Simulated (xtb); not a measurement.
C₇H₁₅, charge +1, singlet, from a rough starting geometry (a state made from the parent by changing its charge); GFN2-xTB (xtb).

Here is a job for xtb.
```
$ xtb mol.xyz --gfn 2 --chrg 1 --opt vtight --json

# file mol.xyz
22

C      3.32518726    -0.68913747    -0.01415028
C      2.51262190     0.44645531     0.13848374
C      1.28344710     0.53021355     0.98252294
C      0.33089455     0.30016447    -0.21606609
C     -1.03512641     0.09403448     0.39336387
C     -2.01672105     0.00939080    -0.75447520
C     -3.46313380    -0.14582148    -0.20093819
H      3.00095365    -1.65327189     0.48604352
H      4.38078926    -0.40434407     0.34565602
H      3.54367756    -0.93039663    -1.05299690
H      2.81460782     1.37177569    -0.35406605
H      1.20741585    -0.33365752     1.69753241
H      1.11871975     1.48047019     1.36465382
H      0.35624742     1.09278484    -0.95542687
H      0.58250638    -0.73277738    -0.81986614
H     -1.28473388     1.03646289     0.94812907
H     -1.12701197    -0.74237712     1.00221693
H     -2.04962686     0.85467412    -1.35892678
H     -1.85783158    -0.86346225    -1.39359203
H     -3.77747246     0.71829141     0.32420150
H     -4.23313638    -0.25530555    -0.96520204
H     -3.54907307    -1.01746644     0.42596733
```

Task: Write the output that xtb gives for this input, abridged.

Result: 
```
   ID    Z sym.   atoms
    1    6 C      1-7
    2    1 H      8-22

           -------------------------------------------------
          |                Calculation Setup                |
           -------------------------------------------------

           -------------------------------------------------
          |                 G F N 2 - x T B                 |
           -------------------------------------------------

          ...................................................
          :                      SETUP                      :
          :.................................................:
          :  # basis functions                  43          :
          :  # atomic orbitals                  43          :
          :  # shells                           29          :
          :  # electrons                        42          :
          :  max. iterations                   250          :
          :  Hamiltonian                  GFN2-xTB          :
          :  restarted?                      false          :
          :  GBSA solvation                  false          :
          :  PC potential                    false          :
          :  electronic temp.          300.0000000     K    :
          :  accuracy                    1.0000000          :
          :  -> integral cutoff          0.2500000E+02      :
          :  -> integral neglect         0.1000000E-07      :
          :  -> SCF convergence          0.1000000E-05 Eh   :
          :  -> wf. convergence          0.1000000E-03 e    :
          :  Broyden damping             0.4000000          :
          :  net charge                          1          :
          :  unpaired electrons                  0          :
          ...................................................

 iter      E             dE          RMSdq      gap      omega  full diag
   1    -22.3684154 -0.223684E+02  0.382E+00    3.84       0.0  T
   2    -22.4493468 -0.809314E-01  0.210E+00    0.98       1.0  T
   3    -22.4583833 -0.903644E-02  0.163E+00    2.18       1.0  T
   4    -22.4800444 -0.216611E-01  0.401E-01    1.00       1.0  T
   5    -22.4833336 -0.328922E-02  0.144E-01    1.22       1.0  T
   6    -22.4836594 -0.325746E-03  0.564E-02    1.16       1.0  T
   7    -22.4836623 -0.294862E-05  0.151E-02    1.17       1.4  T
   8    -22.4836641 -0.174856E-05  0.344E-03    1.18       6.2  T
   9    -22.4836642 -0.177100E-06  0.105E-03    1.17      20.2  T
  10    -22.4836643 -0.238730E-07  0.311E-04    1.18      68.5  T
  11    -22.4836643 -0.100570E-09  0.538E-05    1.18     396.4  T

   *** convergence criteria satisfied after 11 iterations ***

         :::::::::::::::::::::::::::::::::::::::::::::::::::::
         ::                     SUMMARY                     ::
         :::::::::::::::::::::::::::::::::::::::::::::::::::::
         :: total energy             -22.128172609878 Eh    ::
         :: gradient norm              0.171637673663 Eh/a0 ::
         :: HOMO-LUMO gap              1.175328611612 eV    ::
         ::.................................................::
         :: SCC energy               -22.483677784613 Eh    ::
         :: -> isotropic ES            0.086732218636 Eh    ::
         :: -> anisotropic ES         -0.012106924233 Eh    ::
         :: -> anisotropic XC          0.019665062657 Eh    ::
         :: -> dispersion             -0.010974342119 Eh    ::
         :: repulsion energy           0.355505174735 Eh    ::
         :: add. restraining           0.000000000000 Eh    ::
         :: total charge               1.000000000001 e     ::
         :::::::::::::::::::::::::::::::::::::::::::::::::::::

      -----------------------------------------------------------
     |                   =====================                   |
     |                        A N C O P T                        |
     |                   =====================                   |
[...]
 * total energy  :   -22.1561821 Eh     change       -0.7815566E-06 Eh
 * total energy  :   -22.1561827 Eh     change       -0.5812102E-06 Eh
 * total energy  :   -22.1561832 Eh     change       -0.5202089E-06 Eh
 * total energy  :   -22.1561837 Eh     change       -0.5440431E-06 Eh
 * total energy  :   -22.1561842 Eh     change       -0.4888704E-06 Eh
 * total energy  :   -22.1561846 Eh     change       -0.3516195E-06 Eh
 * total energy  :   -22.1561848 Eh     change       -0.2456768E-06 Eh
 * total energy  :   -22.1561850 Eh     change       -0.2340322E-06 Eh
 * total energy  :   -22.1561854 Eh     change       -0.3807413E-06 Eh
 * total energy  :   -22.1561858 Eh     change       -0.3404922E-06 Eh
 * total energy  :   -22.1561860 Eh     change       -0.2133850E-06 Eh
 * total energy  :   -22.1561860 Eh     change       -0.1909292E-08 Eh
   *** GEOMETRY OPTIMIZATION CONVERGED AFTER 44 ITERATIONS ***
         :: total energy             -22.156185981630 Eh    ::
[...]
     5   6 C        3.805    -0.057    21.601     6.616
     6   6 C        3.803    -0.054    21.550     6.609
     7   6 C        3.754    -0.113    22.717     6.796
     8   1 H        0.925     0.113     1.674     2.023
     9   1 H        0.923     0.174     1.238     1.740
    10   1 H        0.924     0.141     1.458     1.888
    11   1 H        0.925     0.122     1.601     1.978
    12   1 H        0.925     0.112     1.677     2.025
    13   1 H        0.925     0.116     1.646     2.006
    14   1 H        0.924     0.081     1.965     2.192
    15   1 H        0.925     0.081     1.967     2.193
    16   1 H        0.925     0.071     2.073     2.252
    17   1 H        0.924     0.071     2.071     2.250
    18   1 H        0.924     0.053     2.277     2.360
    19   1 H        0.924     0.053     2.284     2.363
    20   1 H        0.925     0.057     2.235     2.338
    21   1 H        0.925     0.074     2.040     2.233
    22   1 H        0.925     0.057     2.236     2.338

 Mol. C6AA /au·bohr⁶  :       2887.510449
 Mol. C8AA /au·bohr⁸  :      62473.381602
 Mol. α(0) /au        :         80.628169

Wiberg/Mayer (AO) data.
largest (>0.10) Wiberg bond orders for each atom

 ---------------------------------------------------------------------------
     #   Z sym  total        # sym  WBO       # sym  WBO       # sym  WBO
 ---------------------------------------------------------------------------
     1   6 C    3.976 --     2 C    1.206     8 H    0.967    10 H    0.908
                             9 H    0.842
     2   6 C    3.803 --     3 C    1.221     1 C    1.206    11 H    0.955
                             4 C    0.199
     3   6 C    3.970 --     2 C    1.221    12 H    0.955    13 H    0.949
                             4 C    0.783
     4   6 C    3.945 --    15 H    0.974    14 H    0.965     5 C    0.949
                             3 C    0.783     2 C    0.199
     5   6 C    3.966 --    16 H    0.973    17 H    0.973     6 C    0.970
                             4 C    0.949
     6   6 C    3.980 --     7 C    0.997    18 H    0.976    19 H    0.976
                             5 C    0.970
     7   6 C    3.953 --     6 C    0.997    20 H    0.986    22 H    0.985
                            21 H    0.964
     8   1 H    0.987 --     1 C    0.967
     9   1 H    0.955 --     1 C    0.842
    10   1 H    0.976 --     1 C    0.908
    11   1 H    0.985 --     2 C    0.955
    12   1 H    0.987 --     3 C    0.955
    13   1 H    0.986 --     3 C    0.949
    14   1 H    0.993 --     4 C    0.965
    15   1 H    0.993 --     4 C    0.974
    16   1 H    0.995 --     5 C    0.973
    17   1 H    0.995 --     5 C    0.973
    18   1 H    0.997 --     6 C    0.976
    19   1 H    0.997 --     6 C    0.976
    20   1 H    0.997 --     7 C    0.986
    21   1 H    0.977 --     7 C    0.964
    22   1 H    0.996 --     7 C    0.985
 ---------------------------------------------------------------------------

Topologies differ in total number of bonds
Writing topology from bond orders to xtbtopo.mol

molecular dipole:
                 x           y           z       tot (Debye)
 q only:        2.615       0.081       0.213
   full:        2.799       0.156       0.160       7.138
molecular quadrupole (traceless):
                xx          xy          yy          xz          yz          zz
 q only:       24.078      -1.345     -12.171       0.925       0.674     -11.906
  q+dip:       21.818      -0.933      -9.740      -0.046      -0.278     -12.078
   full:       23.032      -0.676     -11.127       0.836       0.257     -11.904

optimized geometry written to: xtbopt.xyz

           -------------------------------------------------
          | TOTAL ENERGY              -22.156185981630 Eh   |
          | GRADIENT NORM               0.000024223876 Eh/α |
          | HOMO-LUMO GAP               1.210889527538 eV   |
           -------------------------------------------------
```
